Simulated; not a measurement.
All-electron atom: Bk9+ in [Hg] 5f6 6p2. Method: non-relativistic Kohn-Sham, PBE, spin-polarised, spherical densities, point nucleus; open shells are filled with parallel spins first (spin-orbit coupling, left out, can overturn this in heavy ions); relativity is left out, which matters for an element this heavy; computed with a radial shooting solver on a logarithmic mesh with Libxc functionals.

Radial electron density D(r) = 4 pi r^2 rho(r):

| r (bohr) | D(r) (e/bohr) | spin D(r) |
|---|---|---|
| 0.00165 | 16.39 | -0.0000572 |
| 0.0022 | 26.21 | -0.0000694 |
| 0.002935 | 40.45 | -0.0000411 |
| 0.003914 | 59.57 | 0.000133 |
| 0.005221 | 82.46 | 0.000737 |
| 0.006963 | 105.4 | 0.00246 |
| 0.009287 | 121.8 | 0.00675 |
| 0.01239 | 126.0 | 0.0161 |
| 0.01665 | 119.8 | 0.0339 |
| 0.02221 | 119.1 | 0.0579 |
| 0.02963 | 140.2 | 0.0748 |
| 0.03951 | 173.0 | 0.0589 |
| 0.0527 | 180.4 | 0.0168 |
| 0.07029 | 160.5 | 0.0674 |
| 0.09375 | 164.7 | 0.392 |
| 0.125 | 178.5 | 1.00 |
| 0.1681 | 139.4 | 1.81 |
| 0.2242 | 123.5 | 2.31 |
| 0.2991 | 133.5 | 1.14 |
| 0.3989 | 79.52 | 0.0131 |
| 0.532 | 45.10 | 3.15 |
| 0.7096 | 44.50 | 7.09 |
| 0.9464 | 26.05 | 7.41 |
| 1.262 | 11.28 | 5.63 |
| 1.697 | 4.169 | 2.53 |
| 2.263 | 0.7230 | 0.464 |
| 3.019 | 0.03608 | 0.0249 |
| 4.026 | 0.0003385 | 0.000256 |

D(r) has 5 maxima, at r = 0.0117, 0.0483, 0.119, 0.278, 0.645 bohr, and minima at 0.0197, 0.0786, 0.207, 0.549 bohr, inside which lie 1.89, 11.39, 31.16, 62.27 electrons.

The calculation behind this needed 0.26 s (wall time) on one thread (processor not recorded).
